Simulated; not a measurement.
The same molecule with X = C, Si, Ge. PBE0-D4/def2-TZVP geometries, multiplicity 1.

Scalar relativity is left out up to krypton.

```json
{"X": "Si", "molecule": "`[SiH3]B(Cl)Cl`", "mean X–B bond length / Å": "2.020", "mean X–H bond length / Å": "1.487", "LUMO energy (ωB97M-V/def2-TZVPP) / eV": "-0.14", "LUMO energy (PBE0/def2-TZVPP) / eV": "-2.21", "HOMO–LUMO gap (PBE0/def2-TZVPP) / eV": "6.17"}
{"X": "Ge", "molecule": "`Cl[B](Cl)[GeH3]`", "mean X–B bond length / Å": "2.068", "mean X–H bond length / Å": "1.537", "LUMO energy (ωB97M-V/def2-TZVPP) / eV": "-0.04", "LUMO energy (PBE0/def2-TZVPP) / eV": "-2.11", "HOMO–LUMO gap (PBE0/def2-TZVPP) / eV": "6.17"}
```

Q: Give the row for X = C, `CB(Cl)Cl`. (Estimate.)

A: Computed: 
| X | molecule | mean X–B bond length / Å | mean X–H bond length / Å | LUMO energy (ωB97M-V/def2-TZVPP) / eV | LUMO energy (PBE0/def2-TZVPP) / eV | HOMO–LUMO gap (PBE0/def2-TZVPP) / eV |
| --- | --- | --- | --- | --- | --- | --- |
| C | `CB(Cl)Cl` | 1.552 | 1.093 | 0.90 | -1.21 | 7.73 |

From C to Ge the mean X–B bond length rises at each step, by 0.516 Å in all; the mean X–H bond length rises at each step, by 0.444 Å in all; the LUMO energy (ωB97M-V/def2-TZVPP) isn't monotonic: highest at C, lowest at Si; the LUMO energy (PBE0/def2-TZVPP) isn't monotonic: highest at C, lowest at Si; the HOMO–LUMO gap (PBE0/def2-TZVPP) isn't monotonic: highest at C, lowest at Si. Bonds lengthen as the atom grows down the group.

Positive LUMOs are unbound, so they and the gaps depend on the basis.

Wall times of runs on species here (7 atoms): PBE0-D4/def2-TZVPP single point (3 runs), 1.6 to 2.8 s each; B97M-V/def2-TZVPP single point (3 runs), 5.5 to 7 s each; wB97M-V/def2-TZVPP single point (3 runs), 6.5 to 10 s each; PBE0-D4/def2-TZVP relaxation (3 runs), 14 to 51 s each; PBE0-D4/def2-TZVP vibrational analysis (3 runs), 52 to 93 s each. They ran on 2 to 4 threads of Arm Neoverse V1 (where recorded). Some hosts were shared, and the program was a development build.
